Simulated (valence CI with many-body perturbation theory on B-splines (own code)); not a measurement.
# Lv LXVI: E2, M1 decay

Computed by valence CI with perturbative core correlation (CI+MBPT): five valence electrons over a frozen Dirac-Fock core [Kr] 4d10, radial functions for each j: 7 s, 7 p, 7 d, 7 f, 4 g, 2 h, with the one-electron correlation potential Σ1 (screened to all orders), the two-electron term Σ2, the three-electron term Σ3, Breit, model QED; selected single and double excitations, second order for the rest, scaled by the run's own slope (own B-spline code, finite nucleus).

The last digits are not significant, and no measured levels were compared; by estimate large intervals hold to a few tenths of a per cent, small ones and those within an open d or f shell to about a per cent. Among the levels kept, up to 430 cm⁻¹ of a level comes from second order outside the variational space, and about a tenth of that is noise between levels of different J, which matters for small intervals. Only levels of the ground parity were solved; by the run's estimate the other parity begins above the list, which can be wrong where configurations are misplaced. The start configuration was taken from a lighter ion of the sequence.

Lines 1 to 50 of 120 in falling wavelength, among levels below 122.37 eV, chosen from the decays that carry over 1 % of a level's rate. Wavelengths and rates use the calculated energies. Electric multipoles are in the length gauge, E1 and E2 with the static RPA response of the core. Weak lines are less certain than strong ones. Lines between different terms over intervals too small for the method are left out, as are lines whose strength nearly cancels. Branching is blank where the lifetime is uncertain.

Levels are named by their leading jj configuration (3d3/2^4 stands for four electrons in 3d with j = 3/2), which in mixed levels can hold well under half, so a name can repeat and another be missing. Letters in brackets count levels of one name in rising energy.

```tsv
λ vac (Å)	Upper	Lower	Type	A (s⁻¹)	Branch %
7663	(4f5/2^4 4f7/2) J=11/2 [a]	(4f5/2^4 4f7/2) J=9/2 [a]	M1	2.55e+01	100.0
4254	(4f5/2^4 4f7/2) J=1/2	(4f5/2^4 4f7/2) J=3/2 [a]	M1	4.79e+02	63.9
3642	(4f5/2^4 4f7/2) J=9/2 [b]	(4f5/2^4 4f7/2) J=7/2 [b]	M1	2.61e+02	4.6
2870	(4f5/2^4 4f7/2) J=11/2 [b]	(4f5/2^4 4f7/2) J=9/2 [b]	M1	3.23e+02	
2809	(4f5/2^3 4f7/2^2) J=21/2	(4f5/2^3 4f7/2^2) J=17/2 [a]	E2	4.27e-08	
2640	(4f5/2^4 4f7/2) J=13/2	(4f5/2^4 4f7/2) J=15/2	M1	3.94e+02	99.1
2592	(4f5/2^3 4f7/2^2) J=19/2	(4f5/2^3 4f7/2^2) J=17/2 [a]	M1	6.50e+02	90.1
2183	(4f5/2^3 4f7/2^2) J=17/2 [b]	(4f5/2^3 4f7/2^2) J=17/2 [a]	M1	2.35e+01	1.3
1625	(4f5/2^4 4f7/2) J=9/2 [b]	(4f5/2^4 4f7/2) J=11/2 [a]	M1	7.54e+02	13.4
1513	(4f5/2^4 4f7/2) J=9/2 [a]	(4f5/2^4 4f7/2) J=7/2 [a]	M1	4.28e+03	96.2
1340	(4f5/2^4 4f7/2) J=9/2 [b]	(4f5/2^4 4f7/2) J=9/2 [a]	M1	8.99e+02	16.0
1120	(4f5/2^4 4f7/2) J=11/2 [b]	(4f5/2^4 4f7/2) J=13/2	M1	2.39e+03	
1037	(4f5/2^4 4f7/2) J=11/2 [b]	(4f5/2^4 4f7/2) J=11/2 [a]	M1	1.09e+03	
1016	(4f5/2^4 4f7/2) J=7/2 [b]	(4f5/2^4 4f7/2) J=5/2 [a]	M1	1.05e+04	23.2
913.7	(4f5/2^4 4f7/2) J=11/2 [b]	(4f5/2^4 4f7/2) J=9/2 [a]	M1	2.92e+02	
883.1	(4f5/2^4 4f7/2) J=7/2 [b]	(4f5/2^4 4f7/2) J=7/2 [a]	M1	6.08e+03	13.5
745.2	(4f5/2^4 4f7/2) J=3/2 [b]	(4f5/2^4 4f7/2) J=1/2	M1	4.60e+02	1.8
743.9	(4f5/2^4 4f7/2) J=5/2 [b]	(4f5/2^4 4f7/2) J=3/2 [a]	M1	5.29e+03	4.1
710.7	(4f5/2^4 4f7/2) J=9/2 [b]	(4f5/2^4 4f7/2) J=7/2 [a]	M1	3.70e+03	65.7
695.9	(4f5/2^4 4f7/2) J=5/2 [b]	(4f5/2^4 4f7/2) J=5/2 [a]	M1	5.48e+03	4.2
687.3	(4f5/2^4 4f7/2) J=7/2 [c]	(4f5/2^4 4f7/2) J=5/2 [b]	M1	5.00e+03	9.0
634.1	(4f5/2^4 4f7/2) J=3/2 [b]	(4f5/2^4 4f7/2) J=3/2 [a]	M1	1.06e+03	4.2
630.8	(4f5/2^4 4f7/2) J=5/2 [b]	(4f5/2^4 4f7/2) J=7/2 [a]	M1	4.53e+03	3.5
612.2	(4f5/2^4 4f7/2) J=7/2 [c]	(4f5/2^4 4f7/2) J=9/2 [b]	M1	2.47e+03	4.4
598.9	(4f5/2^4 4f7/2) J=3/2 [b]	(4f5/2^4 4f7/2) J=5/2 [a]	M1	1.15e+03	4.5
524.1	(4f5/2^4 4f7/2) J=7/2 [c]	(4f5/2^4 4f7/2) J=7/2 [b]	M1	1.12e+03	2.0
420.3	(4f5/2^4 4f7/2) J=7/2 [c]	(4f5/2^4 4f7/2) J=9/2 [a]	M1	4.77e+03	8.6
363.0	(4f5/2^3 4f7/2^2) J=13/2 [a]	(4f5/2^4 4f7/2) J=11/2 [b]	M1	2.71e+04	1.8
345.8	(4f5/2^4 4f7/2) J=7/2 [c]	(4f5/2^4 4f7/2) J=5/2 [a]	M1	2.11e+03	3.8
342.1	(4f5/2^3 4f7/2^2) J=7/2 [a]	(4f5/2^4 4f7/2) J=9/2 [b]	M1	3.99e+04	1.5
330.6	(4f5/2^3 4f7/2^2) J=11/2 [a]	(4f5/2^4 4f7/2) J=9/2 [b]	M1	6.99e+04	4.1
328.9	(4f5/2^4 4f7/2) J=7/2 [c]	(4f5/2^4 4f7/2) J=7/2 [a]	M1	1.57e+03	2.8
326.9	(4f5/2^3 4f7/2^2) J=9/2 [b]	(4f5/2^4 4f7/2) J=11/2 [b]	M1	5.91e+04	4.4
326.9	(4f5/2^3 4f7/2^2) J=5/2 [b]	(4f5/2^4 4f7/2) J=5/2 [b]	M1	1.05e+05	4.9
322.5	(4f5/2^3 4f7/2^2) J=3/2 [b]	(4f5/2^4 4f7/2) J=3/2 [b]	M1	1.57e+05	14.5
312.7	(4f5/2^3 4f7/2^2) J=7/2 [a]	(4f5/2^4 4f7/2) J=7/2 [b]	M1	2.06e+05	7.5
300.0	(4f5/2^3 4f7/2^2) J=3/2 [b]	(4f5/2^4 4f7/2) J=5/2 [b]	M1	1.73e+05	16.1
295.3	(4f5/2^3 4f7/2^2) J=7/2 [b]	(4f5/2^4 4f7/2) J=9/2 [b]	M1	2.63e+04	2.2
293.4	(4f5/2^3 4f7/2^2) J=9/2 [b]	(4f5/2^4 4f7/2) J=9/2 [b]	M1	4.11e+05	30.8
291.3	(4f5/2^3 4f7/2^2) J=9/2 [a]	(4f5/2^4 4f7/2) J=9/2 [a]	M1	2.29e+05	7.0
289.9	(4f5/2^3 4f7/2^2) J=9/2 [d]	(4f5/2^4 4f7/2) J=11/2 [b]	M1	1.05e+05	7.7
288.5	(4f5/2^3 4f7/2^2) J=11/2 [c]	(4f5/2^4 4f7/2) J=11/2 [b]	M1	8.14e+05	61.8
288.3	(4f5/2^3 4f7/2^2) J=15/2 [a]	(4f5/2^4 4f7/2) J=13/2	M1	1.86e+05	11.3
284.7	(4f5/2^3 4f7/2^2) J=5/2 [b]	(4f5/2^4 4f7/2) J=7/2 [b]	M1	2.11e+05	9.7
280.8	(4f5/2^3 4f7/2^2) J=9/2 [c]	(4f5/2^4 4f7/2) J=9/2 [b]	M1	3.78e+04	4.1
280.2	(4f5/2^3 4f7/2^2) J=11/2 [a]	(4f5/2^4 4f7/2) J=13/2	M1	2.64e+04	1.6
278.7	(4f5/2^3 4f7/2^2) J=11/2 [b]	(4f5/2^4 4f7/2) J=9/2 [b]	M1	2.42e+04	
274.7	(4f5/2^3 4f7/2^2) J=11/2 [a]	(4f5/2^4 4f7/2) J=11/2 [a]	M1	6.07e+05	35.7
274.2	(4f5/2^3 4f7/2^2) J=13/2 [a]	(4f5/2^4 4f7/2) J=13/2	M1	9.42e+05	62.2
273.2	(4f5/2^3 4f7/2^2) J=7/2 [b]	(4f5/2^4 4f7/2) J=7/2 [b]	M1	1.94e+05	16.2
```

Run time: the run behind this took 7.5 min on one thread of Intel Xeon at 2.3 GHz. The host was shared with other jobs.
